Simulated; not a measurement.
Values are calculated unless marked as measured or tabulated.
All-electron atom: the aluminium ion Al2+ in [Ne] 3s1.

Code: a radial shooting solver on a logarithmic mesh with Libxc functionals. Model: Dirac Kohn-Sham, exchange-only LDA, spin-unpolarised, spherical densities, finite nucleus; Fermi nuclear charge, rms radius 3.061 fm.

Energy parts (Ry):
| part | energy |
|---|---|
| total | -479.90268 |
| kinetic | 481.72482 |
| electron-nucleus | -1136.98436 |
| Hartree | 207.57203 |
| exchange | -32.21518 |

Orbitals (lengths in bohr, moments of r in powers of bohr; <r^-3> diverges for s and p1/2):
| orbital | occ. | eigenvalue (Ry) | <r^-3> | <r^2> |
|---|---|---|---|---|
| 1s1/2 | 2 | -111.9299 | - | 0.01960 |
| 2s1/2 | 2 | -9.27400 | - | 0.4735 |
| 2p1/2 | 2 | -6.51945 | - | 0.4598 |
| 2p3/2 | 4 | -6.48692 | 35.67 | 0.4631 |
| 3s1/2 | 1 | -1.67459 | - | 5.649 |

The highest occupied level is 3s1/2 at -22.784 eV. The electron density at the nucleus is 1486 e/bohr^3. For comparison, the ionisation energy in NIST's Atomic Spectra Database is 28.448 eV (measured). In exact Kohn-Sham theory the highest level is minus the ionisation energy, but local and semilocal functionals leave it too shallow, through self-interaction and a potential that decays too fast; potentials with the right tail come closer. Summed over all electrons, <r^2> = 9.407 bohr^2, which gives a Langevin (diamagnetic) susceptibility term of -7.45 x 10^-6 cm^3/mol.

Beside tabulated values, note that spin-unpolarised runs miss the spin-polarisation part of the exchange energy of open shells.

Timing: the calculation behind this took 0.03 s on one thread (processor not recorded).
